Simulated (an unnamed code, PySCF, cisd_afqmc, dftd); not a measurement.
Reaction: I2 (molecular iodine, SMILES II) → 2 I (doublet) (the I-I bond breaks)
Each species at its own B3LYP-D3(BJ)/def2-TZVP minimum (unnamed code).

Quantity: bond dissociation energy (enthalpy at 298 K, rigid-rotor harmonic-oscillator terms from PySCF's Hessians at B3LYP-D3(BJ)/def2-TZVP), in kJ/mol. UHF or UKS for unpaired electrons; spin-orbit terms are left out. Cores are frozen in correlated methods (noble-gas shells, and filled d and f shells in the p block). Past Kr the def2 sets carry scalar-relativistic core potentials. AFQMC/CISD: phaseless, guided by CISD from CCSD amplitudes; bars are statistical, one sigma. Outlying blocks are dropped, and bars are widened where a walk drifts. Over all cases where full CI ran beside it in this data, AFQMC minus full CI had a median of +0.1 mEh and passed +0.4 mEh in a tenth of the cases. CBS(X,Y): correlation extrapolated as X^-3, Hartree-Fock from the larger set. A bracket is a step between two methods taken in the basis named. Spin-orbit terms, left out, reach several kcal/mol for Br and I, and more for heavier atoms.

From measured enthalpies of formation at 298 K: 36.1 kcal/mol (Active Thermochemical Tables 1.112 (ions: stationary electron), as tabulated in the package chemicals). The calculations leave out spin-orbit terms.

| level | program | bond dissociation energy (kJ/mol) | difference from that value (spin-orbit terms left out) |
|---|---|---|---|
| HF/def2-QZVPP | unnamed code | 62.5 | -88.6 |
| PBE-D3(BJ)/def2-TZVPD | unnamed code + dftd3 | 219.5 | 68.4 |
| B3LYP-D4/def2-TZVPD | unnamed code + dftd4 | 191.8 | 40.7 |
| r2SCANh-D4/def2-TZVPD | unnamed code + dftd4 | 190.8 | 39.7 |
| B2PLYP-D4/def2-TZVPD | unnamed code + dftd4 | 183.7 | 32.6 |
| MP2/def2-TZVPP | unnamed code | 177.7 | 26.6 |
| CCSD/def2-TZVPP | unnamed code | 156.1 | 5.0 |
| CCSDT(Q)/def2-SVP | unnamed code | 139.8 | -11.3 |
| AFQMC/CISD/def2-SVP | cisd_afqmc | 139.3 ± 0.6 | -11.8 |
| CCSD(T)/CBS(def2-TZVPP,def2-QZVPP) + [AFQMC/CISD - CCSD(T)]/def2-TZVPP | unnamed code + cisd_afqmc | 198.9 ± 1.1 | 47.8 |
| CCSD(T)/CBS(def2-TZVPP,def2-QZVPP) + [CCSDT(Q) - CCSD(T)]/def2-TZVPP + [CCSDTQ - CCSDT(Q)]/def2-SVP | unnamed code | 199.2 | 48.1 |

The highest level lies far above the measured value mainly because spin-orbit coupling is left out: it lowers the two open-shell I atoms much more than the closed-shell molecule, and so weakens the bond. Levels that land near the measured value here, such as CCSD/def2-TZVPP, do so because their own shortfall offsets the missing spin-orbit terms.
